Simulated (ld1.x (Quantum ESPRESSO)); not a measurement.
# Pseudopotential generation for Bi (Z = 83): TM, PBE, scalar-relativistic.

bismuth, norm-conserving Troullier–Martins (Kleinman–Bylander form), made with ld1.x (Quantum ESPRESSO) 7.5 (PBE, scalar-relativistic). Core [Xe] 4f14, reference 5d10 6s2 6p3. Waves: 6s (bound): rc 1.40 bohr; 6p (bound): rc 2.15 bohr; 5d (bound): rc 1.10 bohr. Local part: the d channel. Core correction: Bessel-smoothed model core inside 0.80 bohr.

Results:

- Cutoffs needed: 110 Ry and 180 Ry (the cutoffs (Ry, on a coarse ladder) from which the occupation-weighted sum of valence levels, in a spherical-Bessel basis at the reference potential, stays within 10 and 1 mRy of its value at 400 Ry)
- Ghost test: ghost states, extra bound levels that the all-electron valence spectrum of the same l lacks: s at -60.8 eV, p at -20.2 eV; a true bound ghost makes a file unfit for plane-wave use (spherical-Bessel basis up to 400 Ry, 20 bohr box)
- Largest excitation error: -119 meV (all-electron minus pseudo) for 5d10 6s0 6p5, out of 7 test configurations

Generation and tests took about 1.7 s on one core of a shared server CPU.
